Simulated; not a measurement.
Trend from Hf2+ to Rn2+: ionisation energy by Delta-SCF between NIST ground configurations, and size. All-electron calculation, scalar-relativistic Kohn-Sham, SCAN, spin-unpolarised, spherical densities, finite nucleus; meta-GGA in the generalised Kohn-Sham scheme; Fermi nuclear charge, rms radius of each element as measured or else 0.836 A^(1/3) + 0.57 fm. Program: a radial shooting solver on a logarithmic mesh with Libxc functionals.

| species | configuration | configuration of the ion | IE (eV) | NIST (eV) | kind | -e(HOMO) (eV) | outermost | <r> outermost (bohr) | r at 0.001 e/bohr^3 (bohr) |
|---|---|---|---|---|---|---|---|---|---|
| Hf2+ | [Xe] 4f14 5d2 | [Xe] 4f14 5d1 | 21.595 | 22.55 | theory | 16.546 (5d) | 5d | 2.10 | 3.70 |
| Ta2+ | [Xe] 4f14 5d3 | [Xe] 4f14 5d2 | 23.473 | 23 | theory | 18.208 (5d) | 5d | 1.98 | 3.74 |
| W2+ | [Xe] 4f14 5d4 | [Xe] 4f14 5d3 | 25.301 | 26.0 | semi-emp. | 19.822 (5d) | 5d | 1.87 | 3.73 |
| Re2+ | [Xe] 4f14 5d5 | [Xe] 4f14 5d4 | 27.107 | 27 | theory | 21.400 (5d) | 5d | 1.77 | 3.70 |
| Os2+ | [Xe] 4f14 5d6 | [Xe] 4f14 5d5 | 28.865 | 25 | theory | 22.952 (5d) | 5d | 1.69 | 3.65 |
| Ir2+ | [Xe] 4f14 5d7 | [Xe] 4f14 5d6 | 30.608 | 28 | theory | 24.486 (5d) | 5d | 1.62 | 3.60 |
| Pt2+ | [Xe] 4f14 5d8 | [Xe] 4f14 5d7 | 32.345 | 29 | theory | 26.007 (5d) | 5d | 1.55 | 3.54 |
| Au2+ | [Xe] 4f14 5d9 | [Xe] 4f14 5d8 | 34.064 | 30 | theory | 27.520 (5d) | 5d | 1.49 | 3.48 |
| Hg2+ | [Xe] 4f14 5d10 | [Xe] 4f14 5d9 | 35.787 | 34.49 | exp. | 29.030 (5d) | 5d | 1.43 | 3.43 |
| Tl2+ | [Xe] 4f14 5d10 6s1 | [Xe] 4f14 5d10 | 29.917 | 29.852 | exp. | 25.445 (6s) | 6s | 2.26 | 3.59 |
| Pb2+ | [Hg] | [Xe] 4f14 5d10 6s1 | 32.673 | 31.937 | exp. | 27.898 (6s) | 6s | 2.17 | 3.67 |
| Bi2+ | [Hg] 6p1 | [Hg] | 23.396 | 25.571 | exp. | 19.375 (6p) | 6p | 2.57 | 3.90 |
| Po2+ | [Hg] 6p2 | [Hg] 6p1 | 25.694 | 27 | semi-emp. | 21.317 (6p) | 6p | 2.47 | 4.01 |
| At2+ | [Hg] 6p3 | [Hg] 6p2 | 27.775 | 26.58 | semi-emp. | 23.244 (6p) | 6p | 2.35 | 4.03 |
| Rn2+ | [Hg] 6p4 | [Hg] 6p3 | 29.955 | 29 | semi-emp. | 25.264 (6p) | 6p | 2.24 | 4.00 |

Reference values: NIST Atomic Spectra Database (exp. = measured, semi-emp. = semi-empirical, theory = theoretical value adopted there). Spin polarisation and multiplet splitting are left out, so open shells lie too high by an amount that depends on their filling. Spin-orbit splitting is averaged out at the scalar-relativistic level.

Beside tabulated values, note that spin-unpolarised runs miss the spin-polarisation part of the exchange energy of open shells, and scalar-relativistic runs lack spin-orbit coupling.

Run times: 30 timed runs behind this took 0.09 to 0.13 s of wall time each (median 0.1 s), on one thread (processor not recorded).
